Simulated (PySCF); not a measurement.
## Where does `F/C=C/Br` (C2H2BrF) take a proton?

Molecule: `F/C=C/Br` (C2H2BrF). Coordinates in Å; atoms count from 1 in this order:
```
F    -1.8014    0.3890    0.0287
C    -0.6491   -0.2815    0.0007
C     0.5109    0.3651   -0.0118
Br    2.1416   -0.5564   -0.0512
H    -0.7728   -1.3655   -0.0092
H     0.5793    1.4529   -0.0012
```

Energies: B3LYP-D3(BJ)/def2-TZVP (PySCF, density fitting, integration grid level 2) on PBE0-D3(BJ)/def2-SVPD structures. Thermal corrections: GFN2-xTB frequencies, unscaled, ideal gas at 298.15 K and 1 bar, quasi-RRHO entropy. These were taken at the GFN2-xTB minima.

```tsv
site	product	PA / eV	GB / eV	gas share	above best in acetone / eV	above best in chloroform / eV
C2 (alkene carbon)	FCC=[Br+]	7.12	6.80	> 99.9 %	0.000	0.000
Br4 (bromine)	FC=C[BrH+]	6.71	6.42	< 0.1 %	0.389	0.389
```

PA is −ΔH and GB is −ΔG of B + H⁺ → BH⁺ in the gas phase. Shares are Boltzmann weights among the listed products; an error of 10 kJ/mol changes a ratio about 56-fold. Sites whose products fell apart, merged with another or lost in a GFN2-xTB screen aren't listed. Values in solvent are IEF-PCM free energies relative to the most favourable product.

Among these, C2 (alkene carbon) wins by 0.38 eV in gas-phase free energy over Br4.

In acetone the product from C2 is solvated 2.63 eV more strongly than the parent (electrostatics only).

In chloroform the product from C2 is solvated 2.17 eV more strongly than the parent (electrostatics only).

Note: atoms from Ga to Kr are treated without relativity.

The PySCF run behind this (6 atoms in its input) took 13 min of wall time on one thread of Intel Xeon at 2.5 GHz, with a peak memory of 0.59 GiB. The host was shared with other jobs, which can slow a run.
